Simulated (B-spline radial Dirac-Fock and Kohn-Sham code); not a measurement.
How the binding energies of Fm⁸³⁺ add up

System: the Fm⁸³⁺ ion, [Ne] 3s2 3p5; nuclear rms radius 5.8852 fm (A = 257).

Level of theory: Dirac-Fock (average of configuration) total-energy differences with a finite nucleus, the Breit interaction including its frequency dependence, and self-energy and vacuum-polarisation corrections; a B-spline atomic structure program. Correlation and solid-state effects are left out. Energies are counted from the vacuum level. Subshells whose hole state is unreliable or did not converge are left out.

All terms are in eV, carry their sign (relaxation lowers the binding energy) and add up to the binding energy; ⟨r⟩ is the mean radius of the orbital in the initial state.

| subshell | −ε (Koopmans) | relaxation | Breit | self-energy | vacuum polarisation | binding energy | ⟨r⟩ (bohr) |
| --- | --- | --- | --- | --- | --- | --- | --- |
| 1s | 150982.8 | -43.34 | -642.85 | -484.92 | 137.84 | 149949.5 | 0.012 |
| 2s | 35471.4 | -9.14 | -82.48 | -86.06 | 23.91 | 35317.6 | 0.049 |
| 2p1/2 | 34609.7 | -12.91 | -134.22 | -12.13 | 3.93 | 34454.3 | 0.039 |
| 3s | 13990.9 | -1.10 | -20.35 | -22.84 | 6.38 | 13953.0 | 0.122 |
| 3p | 12587.6 | -1.14 | -21.33 | -3.46 | 0.31 | 12562.0 | 0.131 |

For the deepest level, K (1s), the Breit terms make up -0.429 % of the binding energy, QED -0.231 % and orbital relaxation -0.029 %.

Going to the tabulated ground configuration of the next ion removes an electron from M2,3 (3p), computed at 12562.0 eV. NIST lists 12020 ± 190 eV as the ionisation energy of this species (theoretical), -542.01 eV from the computed value. Where a p, d or f shell is open in either ion the computed value averages over both j values and all terms, while the table refers to the lowest levels; that difference holds spin-orbit splitting (largest in heavy or highly charged ions), term energies where several electrons share open shells, and correlation, and it can reach 10 % or more.
